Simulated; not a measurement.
All-electron atom: the rutherfordium ion Rf3+ in [Rn] 5f14 7s1. Calculated with a radial shooting solver on a logarithmic mesh with Libxc functionals: scalar-relativistic Kohn-Sham, PBE, spin-polarised, spherical densities, finite nucleus; open shells are filled with parallel spins first (spin-orbit coupling, left out, can overturn this in heavy ions); Fermi nuclear charge, rms radius 5.95 fm (estimated from 0.836 A^(1/3) + 0.57 fm).

Unscreened Slater integrals over Kohn-Sham orbitals (hartree). They are taken over the spin-up orbitals.

\begin{tabular}{lr}
integral & value \\ \hline
F0(7s,7s) & 0.33310 \\
F0(7s,5f) & 0.41976 \\
G3(7s,5f) & 0.023685 \\
F0(7s,6p) & 0.39920 \\
G1(7s,6p) & 0.049656 \\
F0(7s,6s) & 0.41146 \\
G0(7s,6s) & 0.019023 \\
F0(5f,5f) & 0.97273 \\
F2(5f,5f) & 0.48548 \\
F4(5f,5f) & 0.31868 \\
F6(5f,5f) & 0.23475 \\
F0(5f,6p) & 0.72448 \\
F2(5f,6p) & 0.30410 \\
G2(5f,6p) & 0.17803 \\
G4(5f,6p) & 0.13450 \\
F0(5f,6s) & 0.85378 \\
G3(5f,6s) & 0.24980 \\
F0(6p,6p) & 0.62685 \\
F2(6p,6p) & 0.34359 \\
F0(6p,6s) & 0.69034 \\
G1(6p,6s) & 0.41487 \\
F0(6s,6s) & 0.78950 \\
\end{tabular}

Timing: the run behind this took 0.33 s on one thread (processor not recorded).
